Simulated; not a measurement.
All-electron atom: the californium ion Cf21+ in [Xe] 4f14 5d9 (the NIST ground configuration). Method: non-relativistic Kohn-Sham, TPSS, spin-polarised, spherical densities, point nucleus; open shells are filled with parallel spins first (spin-orbit coupling, left out, can overturn this in heavy ions); meta-GGA in the generalised Kohn-Sham scheme; relativity is left out, which matters for an element this heavy; computed with a radial shooting solver on a logarithmic mesh with Libxc functionals.

Normalised radial functions P(r) = r R(r), r in bohr:

```
   r/bohr * 5p down (the largest magnitude, 1.5, reaches the edge; | marks zero)
 0.001936                             *
 0.002218                             *
 0.002521                             *
 0.002888                             *
 0.003309                             *
 0.003761                             |*
 0.004309                             |*
 0.004936                             |*
  0.00561                             |*
 0.006428                             |*
 0.007306                             | *
  0.00837                             | *
 0.009589                             |  *
   0.0109                             |  *
  0.01249                             |   *
  0.01419                             |    *
  0.01626                             |    *
  0.01863                             |     *
  0.02117                             |      *
  0.02426                             |       *
  0.02779                             |       *
  0.03158                             |       *
  0.03618                             |       *
  0.04113                             |      *
  0.04712                             |    *
  0.05398                             |  *
  0.06135                             *
  0.07029                          *  |
  0.08053                      *      |
  0.09153                   *         |
   0.1049                  *          |
   0.1192                  *          |
   0.1365                     *       |
   0.1564                         *   |
   0.1778                             | *
   0.2037                             |        *
   0.2315                             |             *
   0.2652                             |               *
   0.3039                             |             *
   0.3454                             |       *
   0.3957                            *|
   0.4533                 *           |
   0.5152         *                   |
   0.5903   *                         |
   0.6709  *                          |
   0.7686     *                       |
   0.8806          *                  |
    1.001                *            |
    1.147                      *      |
    1.314                         *   |
    1.493                           * |
    1.711                            *|
    1.944                             *
    2.228                             *
```

5p down: eigenvalue -669.82 eV, 3 radial nodes at r = 0.0615, 0.169, 0.389 bohr, <r> = 0.674 bohr, 90 % of the charge inside 0.946 bohr.

Cost: the calculation behind this took 0.19 s of wall time on one thread (processor not recorded).
